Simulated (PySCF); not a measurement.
One formula, C5H10F2OSi, several structures.

PySCF, PBE0/def2-SVPD, density fitting, gas phase; each molecule at its own PBE0-D3(BJ)/def2-SVP geometry, one conformer. Singlet excitations by full TDDFT with frozen cores and triplets by Tamm–Dancoff TDDFT. 

Torsions of the conformers computed, which needn't be the lowest (atom-mapped SMILES):
- `[CH2:1]=[CH:2][CH2:3][C@@H:4]([O:5][SiH3:6])[CH:7]([F:8])[F:9]`: C1–C2–C3–C4 -121°, C2–C3–C4–O5 -57°, C3–C4–O5–Si6 -161°, C3–C4–C7–F8 61°
- `[CH3:1][O:2][C:3]1([CH:4]([F:5])[F:6])[CH2:7][SiH2:8][CH2:9]1`: C1–O2–C3–C4 73°, O2–C3–C4–F5 -72°

The conformers of `FC(F)[C@@H]1COCC[SiH2]1`, `C[C@@H]1C[SiH2][C@H](F)[C@@H](F)O1`, `FC(F)[C@H]1C[SiH2]CCO1` and `FC(F)O[C@H]1CC[SiH2]C1` aren't listed.

Reference: `C=CC[C@@H](O[SiH3])C(F)F`, with HOMO energy -7.69 eV, LUMO energy -0.16 eV, lowest singlet excitation 6.84 eV, lowest triplet excitation 4.32 eV and mean polarisability 93.3 au.

Changes against it:

```csv
molecule,Δ electronic energy (kcal/mol),Δ HOMO energy (eV),Δ LUMO energy (eV),Δ lowest singlet excitation (eV),Δ lowest triplet excitation (eV),Δ mean polarisability (au)
COC1(C(F)F)C[SiH2]C1,+15.4,+0.09,+0.38,-0.11,+2.23,-3.0
FC(F)[C@H]1C[SiH2]CCO1,-6.2,-0.20,+0.65,+0.42,+2.76,-3.5
FC(F)O[C@H]1CC[SiH2]C1,-12.3,-0.74,+0.54,+0.84,+2.96,-3.4
```

Rows whose labels were lost:

```tsv
row	Δ electronic energy (kcal/mol)	Δ HOMO energy (eV)	Δ LUMO energy (eV)	Δ lowest singlet excitation (eV)	Δ lowest triplet excitation (eV)	Δ mean polarisability (au)
P	-3.9	0.00	+0.57	+0.17	+2.54	-4.1
Q	-2.7	-0.39	+0.56	+0.47	+2.57	-3.7
```

Q: Which row belongs to which of `FC(F)[C@@H]1COCC[SiH2]1` and `C[C@@H]1C[SiH2][C@H](F)[C@@H](F)O1`?

A: P = `FC(F)[C@@H]1COCC[SiH2]1` and Q = `C[C@@H]1C[SiH2][C@H](F)[C@@H](F)O1`. P and Q are told apart most clearly by the HOMO energy (0.00 against -0.39 eV).

Q: Which row has the smallest HOMO–LUMO gap and which the largest, and does the HOMO or the LUMO shift more there?

A: Smallest, counted from the reference: `COC1(C(F)F)C[SiH2]C1`, +0.29 eV (HOMO +0.09, LUMO +0.38), the larger shift being that of the LUMO. Largest: `FC(F)O[C@H]1CC[SiH2]C1`, +1.28 eV (HOMO -0.74, LUMO +0.54), the larger shift being that of the HOMO. The gap of the reference itself lies below all of them.

Cost: 6 timed runs behind this (TDDFT PBE0/def2-SVPD; inputs of 19 atoms) needed 5.4 to 20 min of wall time each (median 15 min), on one thread of various Arm Neoverse and Intel Xeon processors. The hosts were shared, so the times are rough.
